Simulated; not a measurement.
Values are calculated unless marked as measured or tabulated.
Question: Hs33+, 75 electrons, occupied as [Xe] 4f14 5d7 (the NIST ground configuration). Level of theory: Dirac Kohn-Sham, BLYP, spin-unpolarised, spherical densities, finite nucleus; open shells fill j = l - 1/2 first; Fermi nuclear charge, rms radius 5.97 fm (estimated from 0.836 A^(1/3) + 0.57 fm) (a radial shooting solver on a logarithmic mesh with Libxc functionals).

Spin-orbit splittings of the eigenvalues, e(l+1/2) - e(l-1/2), with zeta = 2 splitting/(2l+1) and mean radii in bohr:

shell  occ.  splitting (eV)  zeta (eV)  <r> j=l-1/2  <r> j=l+1/2
2p        6            8834       5889      0.03386      0.04654
3p        6               ?          ?       0.1055       0.1281
3d       10           379.2      151.7       0.1094       0.1156
4p        6           603.1      402.1       0.2392       0.2801
4d       10           102.0      40.81       0.2714       0.2824
4f       14           30.02      8.577       0.2608       0.2659
5p        6           189.5      126.3       0.4762       0.5417
5d        7           31.37      12.55       0.5582       0.5749
6p        0           77.39      51.60       0.8276       0.9176

Estimate the 3p splitting.

Answer: 2121 eV (zeta = 1414 eV).

The run behind this needed 0.16 s (wall time) on one thread (processor not recorded).
